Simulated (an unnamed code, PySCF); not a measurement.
In(H)(Me)2(SH2) (C2H9InS), SMILES S.[CH3][InH][CH3] (of its parts, which are bonded in the computed structure), neutral, multiplicity 1. Atoms are numbered in the order given.

```xyz
13

In    -0.1254    -0.4827    -0.4838
H     -1.2522    -1.7748    -0.1490
C      1.9975    -0.8066    -0.0961
H      2.1579    -1.4108     0.8100
H      2.5329     0.1493     0.0140
H      2.4551    -1.3476    -0.9397
C     -0.7392     1.2324    -1.6733
H     -1.7548     1.5577    -1.4034
H     -0.7450     0.9648    -2.7418
H     -0.0472     2.0779    -1.5420
S     -0.5571     0.7989     2.0950
H     -0.0659    -0.2388     2.8064
H      0.6294     1.4447     2.1005
```
Charge 0, spin multiplicity 1.

Geometry: PBE0-D3(BJ)/def2-SVP. The structure was generated by enumeration; whether it is a known compound was not checked. The def2 effective core potentials stand for the cores of In; spin–orbit coupling is left out.

Two levels are set side by side: PBE-D3(BJ)/def2-SVP (unnamed code) and PBE0-D3(BJ)/def2-SVP (unnamed code). Each level has its own optimised geometry; the coordinates shown are those of the second. Frequencies come from the Hessian of PySCF at each geometry. Differences are taken from unrounded values.

```tsv
quantity	PBE0-D3(BJ)	PBE-D3(BJ)	PBE-D3(BJ) minus PBE0-D3(BJ)
mean bond length (Å)	1.527	1.539	0.012
bond In1–C3 (Å)	2.182	2.201	0.019
bond In1–C7 (Å)	2.176	2.194	0.019
bond In1–S11 (Å)	2.912	2.935	0.023
bond In1–H2 (Å)	1.747	1.761	0.014
bond C3–H4 (Å)	1.101	1.108	0.008
bond C3–H5 (Å)	1.101	1.109	0.008
bond C3–H6 (Å)	1.102	1.109	0.008
bond C7–H8 (Å)	1.100	1.108	0.008
bond C7–H9 (Å)	1.101	1.109	0.008
bond C7–H10 (Å)	1.100	1.108	0.008
bond S11–H12 (Å)	1.351	1.362	0.012
bond S11–H13 (Å)	1.351	1.363	0.012
highest harmonic wavenumber (cm⁻¹)	3173	3090	-83
mean harmonic wavenumber (cm⁻¹)	1248	1206	-41
zero-point energy (kcal/mol)	58.87	56.91	-1.95
```

GGA bonds tend to be longer and softer than those of functionals with exact exchange. Differences between two approximate levels are no errors against the true value.
